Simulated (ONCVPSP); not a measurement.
## Logarithmic derivatives: strontium (Sr), ONCV

| Quantity | Value |
| --- | --- |
| Element | strontium |
| Generator | ONCVPSP 4.0.1 |
| Type | optimised norm-conserving Vanderbilt (ONCV) |
| Functional | PBEsol |
| Relativity | scalar-relativistic |
| Frozen core | [Ar] 3d10 |
| Valence charge | 10 |
| Reference configuration | 4s2 4p6 5s2 |
| Partial waves | 4s+5s: rc 1.85 bohr, ncon 4, nbas 8, qcut 6.1 1/bohr, 2 projectors; 4p: rc 2.55 bohr, ncon 5, nbas 9, qcut 4.8 1/bohr, 2 projectors, debl 0.9 Ha; d scattering state at 0.06 Ha: rc 2.20 bohr, ncon 5, nbas 9, qcut 3.9 1/bohr, 2 projectors, debl 0.9 Ha |
| Local potential | polynomial inside 1.60 bohr (lpopt 5, dvloc0 6 Ha) |
| Core correction | Teter function, fcfact 6, rcfact 1.65 |

In the d channel the program set the typed energies aside and used 0.050, 0.950 Ha.

The phase is arctan(r·R′/R) of the radial function R(r), unwrapped; energies in Ha, scanned from -3 to 5 Ha. A pole is an energy at which the radial function vanishes at the test radius. The pseudo phase is shifted by a multiple of π to meet the all-electron one at the reference energy, and phase errors are pseudo minus all-electron; the curves can meet again beyond the range given. Levels narrower than the energy grid can be missing from the lists of poles.

Q: For each channel, where are the poles, and over which energies does the pseudopotential scatter like the atom?

A:

```json
{"channel": "s", "radius (bohr)": "1.88", "reference energy (Ha)": "-0.13", "poles, all-electron": "-0.82", "poles, pseudo": "-0.82", "unbroken range about the reference energy with phases within 0.05 rad": "the whole range", "phase error 1 Ha above the reference energy (rad)": "-0.000"}
{"channel": "p", "radius (bohr)": "2.59", "reference energy (Ha)": "-0.84", "poles, all-electron": "-0.67, 2.70", "poles, pseudo": "-0.67, 2.67", "unbroken range about the reference energy with phases within 0.05 rad": "below 4.1", "phase error 1 Ha above the reference energy (rad)": "+0.000"}
{"channel": "d", "radius (bohr)": "2.23", "reference energy (Ha)": "0.05", "poles, all-electron": "0.94", "poles, pseudo": "0.94", "unbroken range about the reference energy with phases within 0.05 rad": "the whole range", "phase error 1 Ha above the reference energy (rad)": "-0.000"}
```

Phases in the s channel:

```tsv
E (Ha)	all-electron	pseudo
-2.98	1.059	1.059
-2.54	0.796	0.795
-2.10	-0.068	-0.068
-1.66	-1.103	-1.103
-1.22	-1.436	-1.436
-0.78	-1.580	-1.580
-0.34	-1.675	-1.675
0.10	-1.758	-1.758
0.54	-1.854	-1.854
0.98	-1.993	-1.993
1.42	-2.253	-2.255
1.86	-2.847	-2.853
2.30	-3.707	-3.716
2.74	-4.166	-4.172
3.18	-4.368	-4.373
3.62	-4.476	-4.480
4.06	-4.543	-4.548
4.50	-4.590	-4.595
4.94	-4.626	-4.632
```

Timing: the ONCVPSP run behind this needed 5 s of wall time on one thread (processor not recorded).
